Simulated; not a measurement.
Species: C$_{4}$H$_{5}$, charge -1, multiplicity 1. 
Structure (B3LYP-D3(BJ)/def2-TZVP minimum search):
```
C
C 1 1.3017
H 2 1.0852 1 138.34
C 1 1.4819 2 144.30 3 -22.96
H 4 1.0974 1 113.05 2 -8.50
H 4 1.0976 5 108.25 1 124.40
H 4 1.0999 5 109.26 6 115.31
C 1 1.4857 2 72.89 3 136.34
H 8 1.1132 1 109.79 2 93.98
```
Charge -1, spin multiplicity 1.

Computed values are from the program. Valence correlation only, unless marked. Spin-orbit coupling is left out. No relativistic terms. Basis-set limits of correlation are two-point, X^-3; Hartree-Fock from the larger set. The bracket is a focal-point correction in the basis named.

```json
{
  "total_energy": "-155.0446 Eh at RI-MP2/CBS(aug-cc-pVTZ,aug-cc-pVQZ)+[CCSD(T)-MP2]/aug-cc-pVTZ",
  "zero_point_energy": "175.8 kJ/mol at B3LYP-D3(BJ)/def2-TZVP, harmonic",
  "highest_harmonic_wavenumber": "3106 cm⁻¹ at B3LYP-D3(BJ)/def2-TZVP",
  "entropy, 298 K, 1 atm": "70.0 cal/(mol K), RRHO at B3LYP-D3(BJ)/def2-TZVP",
  "T1 diagnostic": "0.016 at CCSD/aug-cc-pVTZ"
}
```

The Hartree-Fock reference is unstable (checked in the largest basis), which strains HF and MP2.
